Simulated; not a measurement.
Consider the formal exchange of groups at the Si–S bond: `[CH3][AlH][SiH2]S` + `CS[S][SnH3]` → `[CH3][AlH][SiH2][SnH3]` + `CSSS`.

Calculated with an electronic-structure code (gas phase, PBE0-D4/def2-TZVP geometries, no zero-point term in ΔE). CCSD(T)/CBS adds triple-zeta CCSD(T) − MP2 to the extrapolated MP2 energy (def2 sets, frozen cores). DFT in def2-TZVPP. B3LYP here is the variant with VWN-RPA as its local correlation; programs differ in this. def2 core potentials past Kr. For Sn outer-core shells are correlated without core-valence functions, which leaves a few kJ/mol of doubt a bond. One conformer a species, not always the lowest.

`[CH3][AlH][SiH2]S`:

Cartesian coordinates in Å:
```
C -0.240 -0.467 2.308
Al -0.342 -0.880 0.403
Si 0.325 0.785 -1.284
S 0.054 -0.111 -3.221
H 0.088 0.553 2.520
H -1.214 -0.618 2.786
H 0.455 -1.153 2.805
H -0.857 -2.306 -0.076
H 1.747 1.212 -1.118
H -0.483 2.037 -1.186
H 0.468 0.948 -3.937
```

`CS[S][SnH3]`:

Z-matrix (Å, degrees):
```
C
S 1 1.800
H 1 1.090 2 111.1
H 1 1.093 2 106.1 3 118.5
H 1 1.089 2 110.7 3 -122.9
S 2 2.055 1 102.3 3 63.1
Sn 6 2.417 2 98.1 1 -90.5
H 7 1.707 6 107.5 2 174.2
H 7 1.703 6 108.1 2 -65.1
H 7 1.706 6 107.3 2 54.5
```

`[CH3][AlH][SiH2][SnH3]`:

```xyz
13

C    -2.249    1.944    0.712
Al   -0.947    0.498    0.862
Si    0.582   -0.066   -0.979
Sn    2.172   -2.002   -0.446
H    -2.092    2.680    1.509
H    -3.264    1.554    0.852
H    -2.217    2.468   -0.245
H    -0.869   -0.344    2.211
H     1.419    1.114   -1.357
H    -0.182   -0.438   -2.208
H     3.225   -2.362   -1.745
H     1.287   -3.419   -0.082
H     3.134   -1.628    0.918
```

`CSSS`:

```xyz
8

C    -1.130    0.741   -0.546
S    -0.784   -0.984   -0.159
S     0.462   -0.847    1.436
S     2.348   -0.438    0.726
H    -1.570    1.249    0.312
H    -1.843    0.735   -1.373
H    -0.218    1.246   -0.864
H     2.737   -1.702    0.469
```

| level | ΔE (eV) |
| --- | --- |
| B3LYP | 0.92 |
| MP2/def2-QZVPP | 1.09 |

**Question.** What does CCSD(T)/CBS give? (Estimate.)

**Answer.** The program gave: +1.03 eV. The listed levels differ from it by -0.11, 0.06 eV.

Largest T1 diagnostic among the species: 0.014.

In def2-TZVPP, CCSD(T) changes the Hartree–Fock value by −0.18 eV (the triples alone add −0.03 eV) and MP2 changes it by −0.12 eV. From PBE to PBE0 (25 % exact exchange), in def2-TZVPP and without D4, ΔE moves by +0.11 eV.

CCSD(T)/CBS has its own doubt, a few kJ/mol and more with outer-core shells, so smaller differences from it don't rank the levels.

Wall times of runs on species here (8 to 13 atoms): PBE0-D4/def2-TZVPP single point (4 runs), 3.2 to 4.5 s each; MP2/def2-QZVPP single point (4 runs), 19 to 25 s each; PBE0-D4/def2-TZVP relaxation (4 runs), 23 to 85 s each; CCSD(T)/def2-TZVPP single point (4 runs), 89 s to 4.1 min each; PBE0-D4/def2-TZVP vibrational analysis (2 runs), 2.3 to 2.7 min each. They ran on 2 to 4 threads of various Arm Neoverse and Intel Xeon processors. The hosts were shared, so the times are rough. The program was a development build.
